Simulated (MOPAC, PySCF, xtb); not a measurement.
Isomers of CH3B2N. All species are isolated molecules in the gas phase. One relaxed conformer stands for each flexible species; it need not be the lowest. Strings in code marks are SMILES.

Quantity: electronic energy of isomers of CH3B2N relative to `B=NB=C`, in kcal/mol. Semi-empirical values (MOPAC) are differences of heats of formation.

Level 1: B3LYP/3-21G // PBE0-D3(BJ)/def2-TZVP (PySCF)
Level 2: HF/6-31G* // PBE0-D3(BJ)/def2-TZVP (PySCF)
Level 3: GFN2-xTB (xtb)
Level 4: PM7 // PBE0-D3(BJ)/def2-TZVP (MOPAC)

```tsv
species	level 1	level 2	level 3	level 4
`C=BB=N`	24.6	30.3	29.7	34.3
`NC1=BB1`	86.9	84.1	72.1	83.1
`NB1B=C1`	54.2	55.1	64.0	54.6
`[H]/B=C/N=B`	47.2	45.2	21.2	39.1
`[H]/B=C\B=N`	24.0	22.5	23.7	25.3
`B=C=BN`	19.0	23.7	30.9	53.2
`B=BN=C`	64.9	74.2	46.2	50.9
`BBC#N`	42.1	20.5	37.3	56.6
```
